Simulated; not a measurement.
All-electron atom: Ru I in [Ar] 3d10 4s2 4p5 4d7 5s1 5p1 (not the ground configuration). Calculated with a radial shooting solver on a logarithmic mesh with Libxc functionals: Dirac Kohn-Sham, BLYP, spin-unpolarised, spherical densities, finite nucleus; open shells fill j = l - 1/2 first; Fermi nuclear charge, rms radius 4.4809 fm.

Spin-orbit splittings of the eigenvalues, e(l+1/2) - e(l-1/2), with zeta = 2 splitting/(2l+1) and mean radii in bohr:

| shell | occ. | splitting (eV) | zeta (eV) | <r> j=l-1/2 | <r> j=l+1/2 |
|---|---|---|---|---|---|
| 2p | 6 | 131.0 | 87.35 | 0.1236 | 0.1284 |
| 3p | 6 | 22.23 | 14.82 | 0.3957 | 0.4063 |
| 3d | 10 | 4.333 | 1.733 | 0.3820 | 0.3855 |
| 4p | 5 | 3.494 | 2.329 | 1.094 | 1.124 |
| 4d | 7 | 0.3737 | 0.1495 | 1.546 | 1.566 |
| 5p | 1 | 0.1699 | 0.1133 | 4.312 | 4.480 |

Time and hardware: the run behind this took 0.18 s of wall time on one thread (processor not recorded).
